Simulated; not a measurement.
`[F][Al]1[CH2][GeH2]1`, relaxed with RKS PBE-D4/def2-SVP in the Gaussian-basis code of the program from a rough embedded geometry. The force threshold is 0.03 eV/Å; the program also tests the step.

Total charge 0; spin multiplicity 1.

Start:

```xyz
8

F    -1.299   -1.900    2.166
Al   -0.547   -0.888    0.920
C     0.135   -0.512   -0.841
Ge    0.379    1.191   -0.106
H     1.082   -1.016   -1.136
H    -0.642   -0.528   -1.665
H     1.685    1.458    0.726
H    -0.794    2.195   -0.064
```

Task: By how much does the energy fall, and how many steps does the optimiser take? (Estimate.)

Result: The calculation gave: 115.50 kJ/mol, in 8 steps, 1 of them rejected.

Task: Which bonds change most? (An estimate is asked.)

Result: Computed: C3–Ge4 from 1.871 to 2.110 Å; Al2–Ge4 from 2.497 to 2.369 Å; F1–Al2 from 1.772 to 1.675 Å; C3–H6 from 1.133 to 1.110 Å.

Task: Give the relaxed structure. (Best estimate.)

Result: the program gave:
```xyz
8

F    -1.264   -2.080    2.026
Al   -0.611   -0.927    1.001
C     0.072   -0.609   -0.777
Ge    0.240    1.180    0.331
H     1.041   -1.023   -1.128
H    -0.617   -0.521   -1.643
H     1.719    1.637    0.488
H    -0.579    2.342   -0.298
```
